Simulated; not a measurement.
Reaction (ligand exchange at the Si–O bond): `N[SiH2]OC=O` + `CCO` → `CCO[SiH2]N` + `O=CO`

Gas-phase electronic energies from the program, PBE0-D4/def2-TZVP geometries. CCSD(T)/CBS is the MP2 limit (def2-TZVPP, def2-QZVPP) plus CCSD(T) − MP2 in def2-TZVPP, frozen cores. This one scheme is used for every species. DFT in def2-TZVPP. One conformer a species, not always the lowest.

(1) Is it downhill or uphill in electronic energy at CCSD(T)/CBS, and by how much? (An estimate is asked.)

(2) What do these levels give: PBE-D4, ωB97M-V, PBE0, HF/def2-TZVPP, CCSD(T)/def2-TZVPP, HF/def2-QZVPP? (Best estimate.)

Largest T1 diagnostic among the species: 0.016.

Results:

(1) Computed: Downhill: ΔE = -10.8 kJ/mol.

(2) The calculation gave: PBE-D4 -14.0, ωB97M-V -12.0, PBE0 -11.7, HF/def2-TZVPP -10.1, CCSD(T)/def2-TZVPP -11.0, HF/def2-QZVPP -9.9 kJ/mol.

Wall time of a run on species here: CCSD(T)/def2-QZVPP single point, 8 min. It ran on 2 threads of AMD EPYC. Shared host; development build.
